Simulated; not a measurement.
## Dy(NCS)3 in a box, plane waves

DFT PBE, spin-orbit coupling, plane waves, PAW, molecule in a box. The geometry was relaxed with Gaussian bases (TPSS; Dy lcecp-1-SVP with ECP55, N def2-SVP, C def2-SVP, S def2-SVP).

```yaml
crystal:
  lattice:
    - [16.5, 0.0, 0.0]
    - [0.0, 17.66, 0.0]
    - [0.0, 0.0, 9.0]
  atoms:
    - { symbol: Dy, position: [0.42416909, 0.49988448, 0.5], spin: 5.0, spin_axis: [0.0, 0.0, 1.0] }
    - { symbol: "N", position: [0.55714061, 0.49988618, 0.5] }
    - { symbol: C, position: [0.63084121, 0.49988732, 0.5] }
    - { symbol: S, position: [0.72704545, 0.49988901, 0.5] }
    - { symbol: "N", position: [0.35768182, 0.60747622, 0.5] }
    - { symbol: C, position: [0.32083091, 0.66710929, 0.5] }
    - { symbol: S, position: [0.27272727, 0.7449513, 0.5] }
    - { symbol: "N", position: [0.35768545, 0.39229105, 0.5] }
    - { symbol: C, position: [0.32083636, 0.33265629, 0.5] }
    - { symbol: S, position: [0.27273515, 0.25481314, 0.5] }
basis:
  ecutwfc: 420
  ecutrho_ratio: 4
kpoints:
  mp_grid: { grid: [1, 1, 1] }
hamiltonian:
  xc: pbe
scf:
  occupations: { method: gaussian, width: 0.01 }
output:
  forces: true
  eigenvalues: true
  populations: true
  hubbard: { sites: [{ species: Dy, l: f }] }
  write_density: true
  write_potential: true
  elf: true
  volumetric_format: npy
magnetization:
  noncollinear: true
  spin_orbit: true
```

Command:
```sh
dft run input.yaml --threads 4 --pin off --max-ram 8192MiB --backend cpu --events-out ev --progress --plain --runs-dir out
```
It took 3.1 min on 4 threads of Arm Neoverse V1, with other jobs on the host, peak memory 5.2 GiB.

(1) How does the SCF go?

(2) Which levels lie next to the highest filled one (eV, counted from it)?

(3) How is the f shell of Dy1 filled?

(4) What forces are left at this geometry, relaxed with Gaussian bases (eV/Å)?

The open shells may stand above their lowest state.

Some levels are partly filled under the smearing.

The forces come from the other functional as well as from the basis.

No frequency check is given that shows the relaxed geometry to be a minimum. An lcecp potential fixes the number of 4f electrons, so in runs with it no electron can move into or out of that shell.

## Answers

(1) 
```
SCF iter   1: F=—  HF=-15237.839031 eV  |F-HF|=—  |Δ(HF+E_count)|=         —  Δρ=4.26e-2
preconditioner: auto → Resta (q_TF=auto, 1.473 Å⁻¹)  ε∞=1.5  [insulator: Δε(μ)=0.178 eV  Ē_g=7.164 eV  σ=0.010 eV  W_gap=1.00  n_s
spin=Noncollinear: Resta preconditioning applied to the charge; magnetization (m_x, m_y, m_z) channels mix plain (no charge-respon
SCF iter   2: F=—  HF=-15228.352198 eV  |F-HF|=—  |Δ(HF+E_count)|=    9.49e0  Δρ=7.14e-2
preconditioner: auto → none  [metal: Δε(μ)=0.007 eV  Ē_g=6.613 eV  σ=0.010 eV  W_gap=0.39  n_scr=130 (ndim 8)  ℏωp=4.9 eV  f_vac=0
...
SCF iter  35: F=—  HF=-15228.994604 eV  |F-HF|=—  |Δ(HF+E_count)|=   4.12e-7  Δρ=1.07e-5
SCF iter  36: F=—  HF=-15228.994604 eV  |F-HF|=—  |Δ(HF+E_count)|=   8.67e-8  Δρ=4.68e-6
SCF iter  37: F=—  HF=-15228.994604 eV  |F-HF|=—  |Δ(HF+E_count)|=   1.69e-8  Δρ=4.17e-6
SCF iter  38: F=—  HF=-15228.994604 eV  |F-HF|=—  |Δ(HF+E_count)|=  5.00e-10  Δρ=1.94e-6
SCF iter  39: F=-15228.994604 eV  HF=-15228.994604 eV  |F-HF|=4.31e-9  |Δ(HF+E_count)|=   1.72e-9  Δρ=5.81e-7
```

(2) Filled: -0.70, -0.69, -0.65, -0.65, -0.64, -0.61, -0.56, -0.53, -0.15, 0.00. Empty: 0.02, 0.64, 0.66, 1.12, 1.28, 2.36, 2.64, 3.13.

(3) Natural occupations, full = 1; spinor: 0.02, 0.02, 0.03, 0.04, 0.37, 0.88, 1.00, 1.00, 1.00, 1.00, 1.00, 1.00, 1.00, 1.00; in all 9.33 e. Spin moment (0.00, 0.00, 4.49) μB, orbital moment (0.00, 0.00, 1.90) μB.

(4) 
```
Dy   0.02  0.00  0.00
N    0.62  0.00  0.00
C   -0.57  0.00  0.00
S   -0.16  0.00  0.00
N   -0.33  0.56  0.00
C    0.30 -0.50  0.00
S    0.08 -0.14  0.00
N   -0.33 -0.56  0.00
C    0.30  0.50  0.00
S    0.08  0.14  0.00
```
